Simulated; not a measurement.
The numbers below are computed, except where a source is named.
Coulomb parameter of the 5f shell of neutral uranium in the model configuration [Rn] 5f1 6d1 7s2 7p2, as a second difference U = [E(n + 0.5) + E(n - 0.5) - 2 E(n)] / (0.5)^2 with all orbitals relaxed. "Bare": the charge of the atom changes with n. "Screened": the 7p shell takes up the change at fixed total charge, which measures U(5f,5f) + U(7p,7p) - 2 U(5f,7p). Code: a radial shooting solver on a logarithmic mesh with Libxc functionals. Model: Dirac Kohn-Sham, PBE, spin-unpolarised, spherical densities, finite nucleus; open shells are shared between the two j in proportion to 2j + 1; Fermi nuclear charge, rms radius 5.8571 fm. Estimate both.

Answer. U(bare) = 11.131 eV, U(screened by 7p) = 5.452 eV. The step up makes a negative ion, whose loosely bound charge lowers the bare value.

Run times: 5 timed runs behind this needed 0.19 to 0.28 s of wall time each (median 0.2 s), on one thread (processor not recorded).
